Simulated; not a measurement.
Start from `C[O][Zn][NH2]` and change one element to get `C[O][Cd][NH2]`.

PBE0-D4/def2-TZVP geometries, multiplicity 1. Each molecule was computed in one conformer, which needn't be the lowest.

Elements past krypton have def2 core potentials. Scalar relativity is left out up to krypton.

| property | `C[O][Zn][NH2]` |
| --- | --- |
| ideal-gas entropy at 298 K and 1 bar (rigid rotor, harmonic PBE0-D4/def2-TZVP) / J/(mol·K) | 342 |
| size of the dipole moment (PBE/def2-TZVPP) / D | 2.01 |
| LUMO energy (B3LYP/def2-TZVPP) / eV | -0.96 |
| HOMO–LUMO gap (PBE/def2-TZVPP) / eV | 4.23 |
| HOMO energy (PBE/def2-TZVPP) / eV | -5.70 |
| HOMO energy (PBE0/def2-TZVPP) / eV | -7.07 |

Question: Give the same properties after the change, and the shifts. (Best estimate.)

Answer: The calculation gave: 
```
                                                                                  property  `C[O][Cd][NH2]`  shift
ideal-gas entropy at 298 K and 1 bar (rigid rotor, harmonic PBE0-D4/def2-TZVP) / J/(mol·K)              350      8
                                            size of the dipole moment (PBE/def2-TZVPP) / D             1.16  -0.85
                                                       LUMO energy (B3LYP/def2-TZVPP) / eV            -1.28  -0.32
                                                       HOMO–LUMO gap (PBE/def2-TZVPP) / eV             3.70  -0.53
                                                         HOMO energy (PBE/def2-TZVPP) / eV            -5.51   0.19
                                                        HOMO energy (PBE0/def2-TZVPP) / eV            -7.00   0.07
```

With PBE0 the HOMO rises by 0.07 eV and the LUMO falls by 0.30 eV, so the gap narrows by about 0.37 eV. PBE moves the HOMO by 0.19 eV and ωB97M-V by 0.05 eV. Dipoles are sizes alone; their direction can turn.

B3LYP here is the variant with VWN-RPA as its local correlation; programs differ in this.

Positive LUMOs are unbound, so they and the gaps depend on the basis.

Wall times of runs on species here (9 atoms): PBE0-D4/def2-TZVPP single point (2 runs), 0.9 to 2 s each; B97M-V/def2-TZVPP single point (2 runs), 2.2 to 8 s each; wB97M-V/def2-TZVPP single point (2 runs), 3.1 to 9 s each; PBE0-D4/def2-TZVP relaxation (2 runs), 14 to 52 s each; PBE0-D4/def2-TZVP vibrational analysis (2 runs), 45 to 81 s each. They ran on 4 threads of AMD EPYC 9R45 or Arm Neoverse V1. The hosts were shared with other jobs. The program was a development build.
